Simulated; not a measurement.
Trial structure: WH6, start shape: pentagonal pyramidal.

```xyz
7

W      0.0000     0.0000    -0.0808
H      0.0000     0.0000     1.7797
H      1.8424     0.0000    -0.3398
H      0.5693     1.7523    -0.3398
H     -1.4906     1.0830    -0.3398
H     -1.4906    -1.0830    -0.3398
H      0.5693    -1.7523    -0.3398
```
Charge 0, spin multiplicity 1.

Level of theory: CCSD(T)/def2-TZVP with def2 ECPs, restricted, no frozen orbitals as run.

After 5 energy evaluations the energy has fallen by 225.5 kJ/mol and the intended bonds are there, in a shape that is six-coordinate with largest angles of 120° and 120°. The end point (C5v): minimum.

Final distances W1–H2 1.735 Å, W1–H3 1.683 Å, W1–H4 1.683 Å, W1–H5 1.683 Å, W1–H6 1.683 Å, W1–H7 1.683 Å; angles at W1 65, 65, 65, 65, 65, 114, 114, 114, 114, 114, 120, 120, 120, 120, 120°.

Frozen orbitals beyond the core potentials: 0. Spin–orbit coupling is left out, which matters for heavy atoms. Bonds are judged by distance (1.2 times the sum of covalent radii, 1.32 for bridging hydrogen, 1.5 where pieces are held stiffly; atoms across a flat four-ring of two O, N, S or halogen bridges, and doubly bridged s-block atoms, are not joined).

The first relaxation and Hessian took very roughly 3 core-minutes.
